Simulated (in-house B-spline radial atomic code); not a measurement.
Settings and results of a run for Am II (Am+) (an excited or competing configuration). Level of theory: Dirac-Hartree-Fock, average of the jj configuration, Fermi nucleus of rms radius 5.9048 fm; calculated with a radial B-spline atomic code at the basis-set limit.

In the input, a minus or plus after the letter marks the j = l - 1/2 or j = l + 1/2 subshell.

Command:
```bash
python run_scf.py task.json out
```
Settings (nuclear radius in fm, mass in u):
```
Z                95
configuration    1s2 2s2 2p6 3s2 3p6 3d10 4s2 4p6 4d10 4f14 5s2 5p6 5d10 5f-1 5f+5 6s2 6p6 7s1 8g+1
hamiltonian      dirac
method           hf
spin_polarised   False
nucleus          fermi
rms_radius       5.9048
atomic_mass      243.06138
speed_of_light   137.035999084
```

Output (hartree, bohr):
```
 radial grid: 92 intervals, B-splines of order 8, outer radius 173.4 bohr

 iter        energy (Eh)    residual
    1      -30463.791080    2.02e+00
    2      -30475.873489    4.76e-01
    3      -30480.538658    1.31e-01
    4      -30480.993951    4.49e-02
    5      -30481.056166    1.51e-02
    6      -30481.063567    4.66e-03
    7      -30481.064158    1.12e-03
    8      -30481.064220    3.79e-04
    9      -30481.064224    2.42e-05
   10      -30481.064224    2.95e-06
   11      -30481.064224    1.39e-07

 total energy                    -30481.06422
 kinetic                           37917.6439
 electron-nucleus                 -79167.3160
 electron-electron                 10768.6078

 first-order corrections (not in the total)
   Gaunt                            47.2756
   retardation                      -4.9675
   frequency dependence             -1.1756
   self-energy                      39.0029
   Uehling                         -10.2166
   Wichmann-Kroll                    0.5640
   recoil                            0.0385

 orbital      occ     eigenvalue          <r>       <r^2>       <1/r>       r_max    small
 1s1/2      2.000     -4627.7353    0.0130157 0.000239038     129.763    0.007665  1.37e-01
 2s1/2      2.000      -882.6987    0.0537732  0.00349973     33.0577      0.0462  3.26e-02
 2p1/2      2.000      -851.2327    0.0433947  0.00239869     32.9955     0.03272  3.27e-02
 2p3/2      4.000      -685.8898    0.0540034  0.00355687     23.6419       0.042  2.73e-02
 3s1/2      2.000      -228.8635     0.140081   0.0226277     11.9964      0.1305  1.13e-02
 3p1/2      2.000      -214.5338     0.131462   0.0202931      11.896      0.1207  1.12e-02
 3p3/2      4.000      -175.7496     0.150429   0.0263409      9.4277       0.139  9.63e-03
 3d3/2      4.000      -153.3318     0.129661   0.0197384       9.311      0.1068  9.48e-03
 3d5/2      6.000      -145.6810     0.135227   0.0213428     8.82801      0.1116  9.09e-03
 4s1/2      2.000       -61.6362     0.303626    0.104174     5.13364      0.2902  4.11e-03
 4p1/2      2.000       -55.0649     0.301584    0.103609     5.02296       0.286  4.01e-03
 4p3/2      4.000       -44.6645     0.337445    0.129385     4.20263      0.3205  3.45e-03
 4d3/2      4.000       -34.2163     0.333135    0.127846     4.01863      0.3081  3.22e-03
 4d5/2      6.000       -32.3172     0.343914    0.136027     3.85004      0.3181  3.08e-03
 4f5/2      6.000       -18.5274     0.330813    0.127607     3.58152      0.2693  2.71e-03
 4f7/2      8.000       -18.0521     0.335871    0.131401     3.52035      0.2735  2.66e-03
 5s1/2      2.000       -14.9510     0.630636    0.444251     2.27319      0.5997  1.32e-03
 5p1/2      2.000       -12.2236     0.653326    0.478959     2.16543       0.615  1.23e-03
 5p3/2      4.000        -9.7219     0.729796    0.597419     1.86208      0.6845  1.03e-03
 5d3/2      4.000        -5.5580     0.808742    0.742457     1.64498      0.7331  8.36e-04
 5d5/2      6.000        -5.2859      0.83898    0.799218     1.57414      0.7577  7.82e-04
 5f5/2      1.000        -1.0007      1.21858      1.7928     1.08217      0.9371  3.98e-04
 5f7/2      5.000        -0.9866      1.24443     1.87005     1.05803      0.9544  3.82e-04
 6s1/2      2.000        -2.9146      1.39362     2.17039    0.956795       1.274  3.22e-04
 6p1/2      2.000        -2.0041      1.53755     2.65435    0.858168       1.379  2.64e-04
 6p3/2      4.000        -1.5777      1.75835     3.47293    0.732674       1.565  2.03e-04
 7s1/2      1.000        -0.6509      3.46546     13.3334    0.361333       3.139  5.16e-05
 8g9/2      1.000        -0.0313      42.9027     2079.64   0.0314161       48.76  8.41e-07
```

Cost of the run: 6.7 s on 1 thread of Arm Neoverse V2 (shared host).

For the Dirac Hamiltonian the kinetic term is c α·p + (β - 1)c².
